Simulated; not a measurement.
Values are calculated unless marked as measured or tabulated.
The polonium ion Po4+, [Hg]. Level of theory: non-relativistic Kohn-Sham, exchange-only PBE, spin-polarised, spherical densities, point nucleus (a radial shooting solver on a logarithmic mesh with Libxc functionals). Every spin shell is full or empty, so the densities are truly spherical. Functionals are evaluated on that one density, not self-consistently. Rank these orbital-free kinetic functionals by their error against the exact value of the orbitals, and give that value: Thomas-Fermi, von Weizsacker, TF + vW, LC94, APBEK, revAPBEK, Thakkar, Pearson, LKT, PG1, DePristo-Kress, Ernzerhof.

Answer. Exact: 20672.1 hartree. From best to worst, with 100 (|E| - |E exact|)/|E exact| (equal figures are ties): LC94 +0.03, APBEK +0.06, DePristo-Kress -0.19, revAPBEK +0.19, Ernzerhof -0.46, Thakkar -0.78, Pearson -0.81, Thomas-Fermi -4.53, PG1 +12.19, LKT +15.64, TF + vW +30.30, von Weizsacker -65.17.

Timing: the calculation behind this took 0.32 s of wall time on one thread (processor not recorded).
